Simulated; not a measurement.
Reactions of C₂H₄BFSi, SMILES `FC1=CB1[SiH3]`.

Program: an electronic-structure code. Geometries: PBE0-D4/def2-TZVP. ΔE: electronic, gas phase. CBS: MP2 limit from def2 TZ/QZ plus the TZ coupled-cluster correction, frozen cores. This one scheme is used for every species, atoms too. Functionals use def2-TZVPP. Open shells (•) are unrestricted, without spin–orbit coupling. Spin–orbit coupling would lower the free atoms: a little for B, C, F, Si. def2 core potentials past Kr. Bonds to Ge, Sb, Sn are less sure, by a few kJ/mol each and by 10 to 20 or more in all where they break to atoms, as the def2 sets lack core-valence functions. Scalar relativity is left out up to krypton. One conformer a species, not always the lowest.

```csv
reaction,MP2/CBS(def2) (kJ/mol),r2SCAN-D4 (kJ/mol),B2PLYP (kJ/mol),CCSD(T)/CBS(def2) (kJ/mol)
`FC1=CB1[SiH3]` + `[F][SbH][SiH3]` → `[F][Sb]([SiH3])[SiH3]` + `FC1=CB1`,-45,-36,-34,-38
`FC1=CB1[SiH3]` + CH₃OH → `COB1C=C1F` + SiH₄,-99,-102,-106,-98
`FC1=CB1[SiH3]` + `N=C(O)F` → `O/C(F)=N/[SiH3]` + `FC1=CB1`,-58,-49,-54,-50
`FC1=CB1[SiH3]` → B• + 2 C• + F• + 4 H• + Si•,3479,3448,3382,3393
`FC1=CB1[SiH3]` + `CCSS` → `CCSS[SiH3]` + `FC1=CB1`,-70,-58,-57,-60
`FC1=CB1[SiH3]` + `O=[CH][SnH3]` → `O=[C]([SiH3])[SnH3]` + `FC1=CB1`,9,10,11,12
`FC1=CB1[SiH3]` → `FC1=CB1` + `[SiH2]`,250,256,230,235
`FC1=CB1[SiH3]` + `C[NH][GeH3]` → `C[N]([SiH3])[GeH3]` + `FC1=CB1`,-65,-51,-55,-57
`FC1=CB1[SiH3]` + H₂ → `FC1=CB1` + SiH₄,-20,-18,-28,-21
`FC1=CB1[SiH3]` + `[NH2][GeH2][OH]` → `[OH][GeH2][NH][SiH3]` + `FC1=CB1`,-71,-59,-65,-65
```

Largest T1 diagnostic: 0.016, for `O=[C]([SiH3])[SnH3]`.

Wall times of runs on species here (2 to 13 atoms): PBE0-D4/def2-TZVPP single point (19 runs), 0.05 to 20 s each; PBE0-D4/def2-TZVP vibrational analysis (16 runs), 0.15 s to 9.5 min each. They ran on 2 to 4 threads of various AMD EPYC, Arm Neoverse and Intel Xeon processors (where recorded). Some hosts were shared, and the program was a development build.
